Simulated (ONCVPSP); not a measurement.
## Al (Z = 13): ONCV pseudisation with LDA (Perdew-Wang 92), scalar-relativistic reference atom.

* Element: Al
* Generator: ONCVPSP 4.0.1
* Type: optimised norm-conserving Vanderbilt (ONCV)
* Functional: LDA (Perdew-Wang 92)
* Relativity: scalar-relativistic
* Frozen core: [Ne]
* Valence charge: 3
* Reference configuration: 3s2 3p1
* Partial waves: 3s: rc 1.70 bohr, ncon 5, nbas 8, qcut 4.3 1/bohr, 1 projector; 3p: rc 3.00 bohr, ncon 5, nbas 9, qcut 2.5 1/bohr, 2 projectors, debl 2.2 Ha; d scattering state at 0.09 Ha: rc 2.65 bohr, ncon 3, nbas 5, qcut 4 1/bohr, 2 projectors, debl 1 Ha
* Local potential: polynomial inside 1.50 bohr (lpopt 5, dvloc0 1 Ha)
* Core correction: Teter function fitted to the true core (icmod 2), fcfact 0.45

Does this generation succeed?

No. ONCVPSP 4.0.1 stopped with "test_data: must have ncon+3 <= nbas <= ncon+5, l= 2": the input breaks a rule of the program on the basis size: nbas must lie between ncon + 3 and ncon + 5.

The ONCVPSP run behind this lasted 0.01 s of wall time on one thread (processor not recorded).
